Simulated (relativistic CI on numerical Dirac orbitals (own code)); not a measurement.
# Ra⁴⁵⁺: computed level list

These numbers are calculated, not measured: Dirac-Coulomb-Breit CI, orbitals from a KLI potential per configuration, a model potential for QED, unscaled Slater integrals (own radial code, finite nucleus).

Configurations in the expansion (outside the closed core [Ar] 3d10): 4s²4p⁶4d⁷, 4s²4p⁶4d⁶4f, 4s²4p⁵4d⁸, 4s²4p⁵4d⁷4f, 4s4p⁶4d⁸, 4s4p⁶4d⁷4f, 4s²4p⁶4d⁶5s, 4s²4p⁶4d⁵4f5s, 4s²4p⁶4d⁶5p, 4s²4p⁵4d⁷5s, 4s²4p⁶4d⁶5f, 4p⁶4d⁸4f, 4s²4p⁶4d⁵5s5p, 4s4p⁶4d⁷5s, 4s²4p⁶4d⁶6s, 4p⁶4d⁹, 4p⁵4d¹⁰, 4p⁵4d⁹4f, 4s²4p⁶4d⁵5s², 4s²4p⁶4d⁴4f5s², 4s²4p⁵4d⁵4f5s², 4s4p⁶4d⁵4f5s², 4p⁶4d⁸5s, 4p⁵4d⁹5s, 4p⁵4d⁸4f5s, 4p⁶4d⁷5s², 4p⁶4d⁶4f5s², 4p⁵4d⁸5s², 4p⁵4d⁷4f5s². Double excitations out of closed p, d and f shells are left out; levels of such configurations are missing from the list, as are those of other unlisted configurations, and high levels can miss mixing partners.

The lowest level is 4s²4p⁶4d⁷ ⁴F9/2, with 56 % of that term; Hund's rules for 4s²4p⁶4d⁷ give ⁴F with J = 9/2, in agreement.

```csv
No.,Configuration,Term,J,E (eV),%,Next component (%),Lifetime (s)
1,4s²4p⁶4d⁷,⁴F,9/2,0.000,56,37 ²G,
2,4s²4p⁶4d⁷,²P,3/2,6.721,49,28 ²D,
3,4s²4p⁶4d⁷,²D,5/2,11.130,50,23 ⁴P,1.54e-01
4,4s²4p⁶4d⁷,⁴F,7/2,42.307,83,15 ²G,9.76e-07
5,4s²4p⁶4d⁷,⁴F,9/2,45.932,37,37 ²H,1.67e-06
6,4s²4p⁶4d⁷,⁴P,3/2,47.670,37,30 ²D,1.10e-06
7,4s²4p⁶4d⁷,⁴P,5/2,48.644,57,21 ⁴F,1.90e-06
8,4s²4p⁶4d⁷,²P,1/2,49.496,50,50 ⁴P,1.44e-06
9,4s²4p⁶4d⁷,²H,11/2,50.300,99,1 4s²4p⁵4d⁷4f ²H,1.93e-05
10,4s²4p⁶4d⁷,²F,7/2,54.087,56,40 ²G,7.87e-06
11,4s²4p⁶4d⁷,²F,5/2,56.167,59,32 ²D,4.03e-06
12,4s²4p⁶4d⁷,²D,3/2,66.532,88,6 ²P,2.52e-06
13,4s²4p⁶4d⁷,⁴F,5/2,88.735,64,30 ²D,5.18e-07
14,4s²4p⁶4d⁷,⁴P,3/2,90.703,37,35 ⁴F,6.39e-07
15,4s²4p⁶4d⁷,²H,9/2,93.383,56,37 ²G,9.81e-07
16,4s²4p⁶4d⁷,⁴P,1/2,93.842,50,50 ²P,8.28e-07
17,4s²4p⁶4d⁷,²G,7/2,94.926,44,42 ²F,9.70e-07
18,4s²4p⁶4d⁷,²D,5/2,108.234,68,21 ²F,7.49e-07
19,4s²4p⁶4d⁷,²D,3/2,138.905,52,25 ⁴F,3.76e-07
20,4s²4p⁶4d⁶4f,⁴G°,9/2,259.442,20,16 ²G°,7.61e-10
21,4s²4p⁶4d⁶4f,⁴F°,7/2,261.873,18,14 ²F°,2.67e-10
22,4s²4p⁶4d⁶4f,⁴H°,11/2,262.880,22,19 ⁴G°,1.53e-09
23,4s²4p⁶4d⁶4f,⁴D°,5/2,264.315,17,16 ⁴F°,3.67e-10
24,4s²4p⁶4d⁶4f,⁴D°,1/2,264.949,45,24 ²P°,1.79e-10
25,4s²4p⁶4d⁶4f,⁴D°,3/2,265.630,28,21 ⁴F°,1.07e-09
26,4s²4p⁵4d⁸,⁴G°,11/2,265.907,82,10 ²H°,6.37e-11
27,4s²4p⁶4d⁶4f,⁴P°,3/2,267.327,17,14 ²P°,1.66e-10
28,4s²4p⁶4d⁶4f,²F°,5/2,267.567,19,19 ⁴F°,3.64e-10
29,4s²4p⁵4d⁸,⁴F°,9/2,267.733,34,20 ²G°,2.37e-11
30,4s²4p⁶4d⁶4f,⁴H°,13/2,267.966,23,18 ²I°,3.50e-07
31,4s²4p⁵4d⁸,²D°,5/2,268.922,39,12 ²F°,3.30e-11
32,4s²4p⁵4d⁸,²P°,1/2,270.283,25,20 4s²4p⁶4d⁶4f ²P°,1.96e-11
33,4s²4p⁶4d⁶4f,²G°,9/2,270.697,21,20 ²H°,1.13e-10
34,4s²4p⁵4d⁸,²F°,7/2,270.773,32,26 ⁴D°,8.83e-11
35,4s²4p⁶4d⁶4f,⁴F°,7/2,272.102,19,16 ⁴G°,1.41e-10
36,4s²4p⁶4d⁶4f,²F°,7/2,276.469,17,16 4s²4p⁵4d⁸ ²F°,3.01e-11
37,4s²4p⁶4d⁶4f,⁴H°,13/2,276.902,35,24 ²I°,1.67e-06
38,4s²4p⁶4d⁶4f,²D°,3/2,278.222,23,15 ²P°,2.78e-11
39,4s²4p⁶4d⁶4f,⁴I°,15/2,279.034,42,30 ⁶H°,1.07e-04
40,4s²4p⁶4d⁶4f,²F°,5/2,280.537,30,23 ⁴G°,6.39e-11
41,4s²4p⁵4d⁸,⁴D°,7/2,283.280,21,14 4s²4p⁶4d⁶4f ⁴D°,3.79e-12
42,4s²4p⁶4d⁶4f,⁴G°,11/2,283.448,37,20 ²H°,1.29e-09
43,4s²4p⁶4d⁶4f,⁴F°,9/2,284.142,34,23 ²G°,2.06e-10
44,4s²4p⁶4d⁶4f,²G°,9/2,285.646,17,16 ⁴F°,4.25e-12
45,4s²4p⁵4d⁸,²D°,5/2,285.818,33,11 4s²4p⁶4d⁶4f ²D°,2.35e-11
46,4s²4p⁶4d⁶4f,⁴G°,11/2,288.005,17,16 ²H°,4.28e-12
47,4s²4p⁵4d⁸,²P°,3/2,289.050,40,13 ⁴D°,9.15e-11
48,4s²4p⁶4d⁶4f,⁴D°,3/2,290.284,26,13 ²D°,3.72e-12
49,4s²4p⁶4d⁶4f,⁴P°,1/2,291.006,26,22 ⁴D°,4.83e-12
50,4s²4p⁶4d⁶4f,²F°,5/2,291.994,19,17 ⁴F°,4.80e-12
51,4s²4p⁶4d⁶4f,²D°,3/2,295.377,18,14 ⁶P°,4.08e-12
52,4s²4p⁶4d⁶4f,²F°,7/2,296.995,28,18 ⁴D°,3.52e-11
53,4s²4p⁶4d⁶4f,²F°,5/2,297.174,20,15 ⁴G°,4.32e-12
54,4s²4p⁶4d⁶4f,⁴F°,7/2,297.426,18,17 ²G°,5.22e-12
55,4s²4p⁶4d⁶4f,⁶G°,7/2,299.753,31,21 ⁴G°,8.05e-11
56,4s²4p⁶4d⁶4f,⁴I°,9/2,301.217,22,21 ⁶G°,3.34e-10
57,4s²4p⁶4d⁶4f,⁶F°,5/2,301.671,19,12 ²D°,3.96e-11
58,4s²4p⁶4d⁶4f,⁶D°,1/2,302.734,44,24 ⁴P°,1.11e-10
59,4s²4p⁶4d⁶4f,⁶D°,3/2,302.741,23,15 ⁶F°,6.09e-11
60,4s²4p⁶4d⁶4f,⁴I°,11/2,303.726,34,19 ⁴H°,3.58e-10
61,4s²4p⁶4d⁶4f,⁴F°,3/2,304.507,28,22 ⁶G°,1.56e-10
62,4s²4p⁶4d⁶4f,⁴H°,7/2,304.683,20,16 ⁴F°,3.31e-10
63,4s²4p⁶4d⁶4f,⁴F°,9/2,304.930,21,17 ⁴H°,5.09e-10
64,4s²4p⁶4d⁶4f,⁴I°,13/2,306.057,26,23 ⁴K°,6.20e-09
65,4s²4p⁶4d⁶4f,⁴D°,5/2,306.305,23,16 ²D°,1.35e-10
66,4s²4p⁶4d⁶4f,⁴G°,11/2,306.536,29,22 ²I°,2.82e-10
67,4s²4p⁶4d⁶4f,⁴H°,7/2,307.400,18,15 ⁴D°,1.72e-10
68,4s²4p⁶4d⁶4f,⁴K°,15/2,308.385,32,21 ⁴L°,1.24e-05
69,4s²4p⁶4d⁶4f,⁴D°,1/2,308.520,30,25 ²P°,3.44e-11
70,4s²4p⁶4d⁶4f,⁴H°,13/2,309.080,30,20 ²I°,9.27e-08
```

Energies count from the lowest computed level; ° marks odd parity; lifetimes are radiative, by E1, M1, E2, M2, E3 decay to levels of this space only; some are left blank where a channel outside the calculation adds to the decay or the decay crosses a small, uncertain gap.

The mean weight of the leading LS term, summed over parents, in these 70 levels is 35 %, and that of the leading jj configuration (from the same eigenvectors) 83 %, so jj coupling describes them better and the LS labels are nominal.

At this charge energies of transitions that change n are usually good to better than 1 %, and those within a shell (Δn = 0) to a few per cent.

LS names give the leading component of a level, which can be under half, so a name can repeat, a term be missing and a line seem to break the LS rules.

The run behind this took 17 s on one thread of Intel Xeon Platinum 8488C (Sapphire Rapids). The host was shared with other jobs, which can slow a run.
